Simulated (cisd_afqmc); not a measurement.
Input (AFQMC/CISD/cc-pVDZ; cisd_afqmc is a phaseless AFQMC code with CISD trial states that reads the integrals written by the unnamed code):

Unnamed-code input:
```python
import cisd_afqmc

open("ham.yaml", "w").write("""\
crystal:
  periodic: [false, false, false]
  atoms:
    - {symbol: C, position_ang: [0.00000000, 0.00000000, -0.00000000]}
    - {symbol: H, position_ang: [0.60410213, 0.45094568, -1.10550060]}
    - {symbol: H, position_ang: [0.56030151, 0.72909190, 0.60358193]}
    - {symbol: H, position_ang: [-0.97798102, 0.27234493, -0.42332646]}
    - {symbol: H, position_ang: [0.41767951, -1.00143683, -0.18025547]}
    - {symbol: H, position_ang: [-0.60410213, -0.45094568, 1.10550060]}
basis:
  gaussian:
    orbitals: cc-pVDZ
magnetization: {spin_polarized: true, initial_magnetization: 1}
correlation: {method: ccsd, electrons: outside_noble_gas, hamiltonian_folder: ham}
""")
rep = cisd_afqmc.dft("ham.yaml")
e_ccsd = rep["correlation"]["coupled_cluster"]["energy"]["hartree"]
out = cisd_afqmc.run("ham", e_ccsd, trial="CISD", walkers=2000, populations=1, threads=12, dt=0.005, steps=40, early=24, settle=10, least=100,
    cut=5e-5, rank_cut=2e-4, target=0.0004, seconds=1000, seed=4, memory=62639, gpu=True)
```

Output:

```
orbitals 38, occupied [5, 4], factors 198 of 343, rank of the doubles 157 of 301
E(HF) = -40.613836
E(CCSD) on the cut factors = -40.818279, shift to the whole factors -0.000020
Energy of the trial state on the determinant = -40.818241
  tau behind 7.2 of longer steps, mean of the populations' last blocks
   2.0  -40.82404
   4.0  -40.82441
   6.0  -40.82458
   8.0  -40.82410
  10.0  -40.82406
  12.0  -40.82457
  14.0  -40.82454
  16.0  -40.82438
  18.0  -40.82503
  20.0  -40.82449
  22.0  -40.82439
blocks 100 (0 outliers left out), error by blocks joined: 1: 0.00006, 2: 0.00007, 4: 0.00009, 8: 0.00010
E(AFQMC/CISD) = -40.82446 +/- 0.00010
```

The determinant is spin-contaminated: <S^2> is 0.81, 0.06 over the pure value.
